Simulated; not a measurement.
Isomers

Structures of C2H6BN, closed shell, relaxed at PBE0-D4/def2-TZVP (vibrations not checked; lower isomers may exist, and structures with a doubtful reference or unclear bonds are left out). Basis: def2-TZVPP; cores frozen in the correlated methods. B3LYP uses VWN-RPA correlation.

**Question.** Rank them by CCSD(T) energy, lowest first, and give each one's height above the lowest. Links in brackets join atoms within 1.22 times the sum of their covalent radii (1.1 for two metals). (To be estimated.)
A.
C₂H₆BN ([BH2][CH2][N][CH2])
```
10
angstrom
B -1.0029 1.1843 -1.2404
C 0.1494 0.8132 -0.2672
N -0.1562 -0.1820 0.7238
C 0.5257 -1.2386 0.7364
H -0.7559 1.9321 -2.1419
H -2.1159 0.7804 -1.0858
H 1.0894 0.6200 -0.8153
H 0.2962 -2.0142 1.4659
H 0.3196 1.7788 0.2471
H 1.3562 -1.4292 0.0408
```
B.
C₂H₆BN ([CH3][B]1[CH2][NH]1)
```
10
angstrom
B 0.0733 -0.0686 0.0109
C -0.7317 1.0115 -0.7857
C 0.3752 -0.9195 1.2686
N 0.4135 0.2241 -1.2594
H -0.5623 2.0784 -0.6373
H -1.6981 0.7881 -1.2388
H -0.5068 -1.5021 1.5513
H 1.2141 -1.6047 1.1334
H 0.5934 -0.2683 2.1205
H 0.9254 0.1754 -2.1197
```
C.
C₂H₆BN ([BH2][C]([CH3])[NH])
```
10
angstrom
B -0.8570 1.0272 -0.5283
C 0.2383 -0.0151 -0.1825
C 0.2992 -0.8283 1.0648
N 1.0286 -0.2917 -1.1522
H -0.5402 2.1074 -0.9303
H -2.0106 0.7084 -0.5127
H -0.6634 -1.3140 1.2499
H 1.0849 -1.5815 0.9906
H 0.4970 -0.1842 1.9273
H 0.9231 0.3719 -1.9266
```
D.
C₂H₆BN ([CH2][N][BH][CH3])
```
10
angstrom
C -0.8202 0.6350 1.7722
N -0.2798 0.4748 0.6676
B 0.3110 0.3009 -0.5438
C 0.8425 -1.1004 -1.0231
H -1.9014 0.5234 1.9036
H -0.2393 0.8960 2.6627
H 0.4049 1.2817 -1.2317
H 0.6951 -1.8998 -0.2949
H 1.9105 -1.0359 -1.2555
H 0.3485 -1.3875 -1.9571
```

**Answer.** The calculation gives: D (0.000 eV), B (0.519 eV), C (1.413 eV), A (1.777 eV). Heights count from the lowest.

**Question.** Do PBE-D4, r2SCAN-D4, PBE0-D4, B3LYP-D4, wB97M-V, HF, MP2 give the same order? (A judgement: the text doesn't fix the answer.)

**Answer.** Computed: All do.

The T1 diagnostic stays at or below 0.015.

For scale, one of the runs: CCSD(T)/def2-TZVPP, 208 basis functions, launched by `dft run in.yaml --threads 2 --pin off --events-out ev --progress --plain --max-ram 4352MiB`. Time: 76 s of wall clock on 2 CPU threads of an Arm Neoverse V2; the host was shared. Peak host memory: 2.9 GiB.
